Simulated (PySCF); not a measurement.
PySCF input (HF/def2-TZVPD) for planar triplet BiF3, not the singlet ground state:

```python
from pyscf import gto, scf, dft

mol = gto.M(
    atom='''
    Bi    0.00000000   -0.00000000    0.00000000
    F    -1.73297608   -1.14048650    0.05547693
    F    -0.05353946    1.99693961    0.56245796
    F     1.78651554   -0.85645311   -0.61793489
    ''',
    basis='def2-tzvpd',
    ecp='def2-tzvp',
    charge=0,
    spin=2,
    verbose=4,
)

mf = scf.UHF(mol).density_fit(auxbasis='def2-universal-jkfit')
mf.conv_tol = 1e-9
mf.max_cycle = 100
mf.max_memory = 1500
mf.kernel()
if not mf.converged:
    mf = mf.newton()
    mf.kernel(mf.make_rdm1())
for _ in range(2):
    mo, _, stable, _ = mf.stability(return_status=True)
    if stable:
        break
    mf.kernel(mf.make_rdm1(mo, mf.mo_occ))
mf.analyze()
```

Output from the last SCF cycle on, cut off partway through the orbital energies:

```
Extra cycle  E= -511.94213804877  delta_E= -1.11e-11  |g|= 2.21e-06  |ddm|= 4.18e-06
converged SCF energy = -511.94213804877  <S^2> = 2.0943188  2S+1 = 3.0622337
uhf_internal: lowest eigs of H = [0.0858693  0.08588765 0.2385018 ]
<class 'pyscf.df.df_jk.DFUHF'> wavefunction is stable in the internal stability analysis
**** SCF Summaries ****
Total Energy =                        -511.942138048769948
Nuclear Repulsion Energy =             194.118824102566776
One-electron Energy =                -1178.069484164905134
Two-electron Energy =                  472.008522013568381
Two-electron Coulomb Energy =          518.374717804025863
DFT Exchange-Correlation Energy =      -46.366195790457482
HOMO-LUMO gap [eV] =                     6.870462084824594
**** MO energy ****
                             alpha | beta                alpha | beta
MO #1   energy= -26.3165553765244  | -26.2941539195704  occ= 1 | 1
MO #2   energy= -26.3165549582042  | -26.2941539193497  occ= 1 | 1
MO #3   energy= -26.3165549578568  | -26.2941453286928  occ= 1 | 1
MO #4   energy= -6.79142732165716  | -6.78137638939162  occ= 1 | 1
MO #5   energy= -4.37102049322048  | -4.36694207620174  occ= 1 | 1
MO #6   energy= -4.36717709743311  | -4.36694207618445  occ= 1 | 1
MO #7   energy= -4.367177097433    | -4.35280475160055  occ= 1 | 1
MO #8   energy= -1.60246355572304  | -1.53604561020761  occ= 1 | 1
MO #9   energy= -1.60058672126869  | -1.53528856033826  occ= 1 | 1
MO #10  energy= -1.60058672102281  | -1.53528856012188  occ= 1 | 1
MO #11  energy= -1.42162074376167  | -1.40970746011206  occ= 1 | 1
MO #12  energy= -1.42162074376057  | -1.40970746010361  occ= 1 | 1
MO #13  energy= -1.41962620623159  | -1.40556895848464  occ= 1 | 1
MO #14  energy= -1.41636031650621  | -1.40556895838667  occ= 1 | 1
MO #15  energy= -1.41636031640966  | -1.39461862077992  occ= 1 | 1
MO #16  energy= -0.869408645636504 | -0.756107796782189 occ= 1 | 1
MO #17  energy= -0.731897599175379 | -0.647052562236155 occ= 1 | 1
MO #18  energy= -0.731897598637053 | -0.647052562084911 occ= 1 | 1
MO #19  energy= -0.681864699734584 | -0.643320515586169 occ= 1 | 1
MO #20  energy= -0.669700753113283 | -0.639233387164366 occ= 1 | 1
MO #21  energy= -0.669700752844167 | -0.633313360294148 occ= 1 | 1
MO #22  energy= -0.661544153834988 | -0.633313360103974 occ= 1 | 1
MO #23  energy= -0.661544153576612 | -0.538419981153701 occ= 1 | 1
MO #24  energy= -0.659868072166225 | -0.538419980349175 occ= 1 | 1
MO #25  energy= -0.551384763908167 | -0.106907189486218 occ= 1 | 0
MO #26  energy= -0.359392016233922 | 0.0113207740240497 occ= 1 | 0
MO #27  energy= 0.0489482048696629 | 0.0696096027321595 occ= 0 | 0
MO #28  energy= 0.0489482048859307 | 0.0765942121607597 occ= 0 | 0
MO #29  energy= 0.0586248134982608 | 0.0765942122186265 occ= 0 | 0
MO #30  energy= 0.122915149993152  | 0.135501789429751  occ= 0 | 0
MO #31  energy= 0.129545765410788  | 0.143067722129416  occ= 0 | 0
MO #32  energy= 0.129545765468152  | 0.14306772220976   occ= 0 | 0
MO #33  energy= 0.143881095117271  | 0.15238088499264   occ= 0 | 0
MO #34  energy= 0.143881095132501  | 0.152380885004985  occ= 0 | 0
MO #35  energy= 0.151805297529574  | 0.172830951202476  occ= 0 | 0
MO #36  energy= 0.170916829833156  | 0.189329100163659  occ= 0 | 0
MO #37  energy= 0.170916829847217  | 0.189329100220023  occ= 0 | 0
MO #38  energy= 0.192130202872484  | 0.193541414864007  occ= 0 | 0
MO #39  energy= 0.218916539351436  | 0.220694304342374  occ= 0 | 0
MO #40  energy= 0.218916539397595  | 0.220694304385103  occ= 0 | 0
MO #41  energy= 0.223668936422191  | 0.22441935771466   occ= 0 | 0
MO #42  energy= 0.245965373131867  | 0.261931068684374  occ= 0 | 0
MO #43  energy= 0.260714905294866  | 0.261931068698109  occ= 0 | 0
MO #44  energy= 0.2607149053014    | 0.267146195574416  occ= 0 | 0
MO #45  energy= 0.297996731850433  | 0.307384069369314  occ= 0 | 0
MO #46  energy= 0.297996731894203  | 0.307384069402424  occ= 0 | 0
MO #47  energy= 0.353930658328551  | 0.362498475327605  occ= 0 | 0
MO #48  energy= 0.407653243637545  | 0.414791194060607  occ= 0 | 0
MO #49  energy= 0.407653243773993  | 0.414791194142435  occ= 0 | 0
MO #50  energy= 0.414070624781216  | 0.460925997706604  occ= 0 | 0
MO #51  energy= 0.429367268829456  | 0.461867656276499  occ= 0 | 0
MO #52  energy= 0.429367268835018  | 0.461867656328494  occ= 0 | 0
MO #53  energy= 0.545601933096363  | 0.5627190419146    occ= 0 | 0
MO #54  energy= 0.545601933127091  | 0.563123128246741  occ= 0 | 0
MO #55  energy= 0.553879845689085  | 0.563123128307622  occ= 0 | 0
MO #56  energy= 0.602435724902867  | 0.607316869027981  occ= 0 | 0
MO #57  energy= 0.602435725166869  | 0.607316869290575  occ= 0 | 0
MO #58  energy= 0.6281455709148    | 0.626777261819582  occ= 0 | 0
MO #59  energy= 0.656087889805251  | 0.664322732855063  occ= 0 | 0
MO #60  energy= 0.65608789014185   | 0.664322733105949  occ= 0 | 0
MO #61  energy= 0.665180012658392  | 0.675431101015963  occ= 0 | 0
MO #62  energy= 0.691809145384535  | 0.70165806138209   occ= 0 | 0
MO #63  energy= 0.706228996440201  | 0.717740467503837  occ= 0 | 0
MO #64  energy= 0.753867453980089  | 0.753079472027139  occ= 0 | 0
MO #65  energy= 0.753867454244142  | 0.753079472324315  occ= 0 | 0
MO #66  energy= 0.774028800807695  | 0.778659545384383  occ= 0 | 0
MO #67  energy= 0.774028800904988  | 0.778659545509891  occ= 0 | 0
MO #68  energy= 0.7970836066897    | 0.800800257519852  occ= 0 | 0
MO #69  energy= 0.797083606761288  | 0.800800257606435  occ= 0 | 0
MO #70  energy= 0.836572079911964  | 0.858557292528229  occ= 0 | 0
MO #71  energy= 0.875550631976206  | 0.881250679563819  occ= 0 | 0
MO #72  energy= 0.878684916255666  | 0.88820193808994   occ= 0 | 0
MO #73  energy= 0.878684916295965  | 0.893178686591633  occ= 0 | 0
MO #74  energy= 0.879588245604155  | 0.893178686635862  occ= 0 | 0
MO #75  energy= 0.922343676505419  | 0.955785677934894  occ= 0 | 0
MO #76  energy= 0.922343676789724  | 0.955785678177765  occ= 0 | 0
MO #77  energy= 0.996175774694052  | 1.03519042140278   occ= 0 | 0
MO #78  energy= 1.11762451601936   | 1.13077082742414   occ= 0 | 0
MO #79  energy= 1.15057561179217   | 1.15389844188138   occ= 0 | 0
MO #80  energy= 1.1505756121058    | 1.16260929838869   occ= 0 | 0
MO #81  energy= 1.15447320157288   | 1.1626092986824    occ= 0 | 0
MO #82  energy= 1.16934702408945   | 1.19568141343975   occ= 0 | 0
MO #83  energy= 1.18067995088476   | 1.19568141355729   occ= 0 | 0
MO #84  energy= 1.18067995094625   | 1.19699361786057   occ= 0 | 0
MO #85  energy= 1.21800981972246   | 1.22371418122144   occ= 0 | 0
MO #86  energy= 1.21800982056953   | 1.22371418202324   occ= 0 | 0
MO #87  energy= 1.24755912717029   | 1.26686882857572   occ= 0 | 0
MO #88  energy= 1.30028271460635   | 1.32427404043053   occ= 0 | 0
MO #89  energy= 1.30028271498857   | 1.32427404071088   occ= 0 | 0
MO #90  energy= 1.32660020276584   | 1.3735011490941    occ= 0 | 0
MO #91  energy= 1.40106422660168   | 1.42751371185427   occ= 0 | 0
MO #92  energy= 1.40106422666581   | 1.42751371187997   occ= 0 | 0
MO #93  energy= 1.42386214021497   | 1.4276572479519    occ= 0 | 0
MO #94  energy= 1.42386214034963   | 1.42765724808086   occ= 0 | 0
MO #95  energy= 1.56727889261054   | 1.59039816302714   occ= 0 | 0
MO #96  energy= 1.72509050378809   | 1.7355554111613    occ= 0 | 0
MO #97  energy= 1.72509050384043   | 1.73555541131909   occ= 0 | 0
MO #98  energy= 2.36697759882864   | 2.37819831614156   occ= 0 | 0
MO #99  energy= 2.39615441075343   | 2.40771675861197   occ= 0 | 0
MO #100 energy= 2.39902461024364   | 2.407716758831     occ= 0 | 0
MO #101 energy= 2.3990246104926    | 2.40869583431101   occ= 0 | 0
MO #102 energy= 2.45824438703957   | 2.46825015433486   occ= 0 | 0
MO #103 energy= 2.45824438718236   | 2.46825015443749   occ= 0 | 0
MO #104 energy= 2.54319667386795   | 2.54791160449237   occ= 0 | 0
```
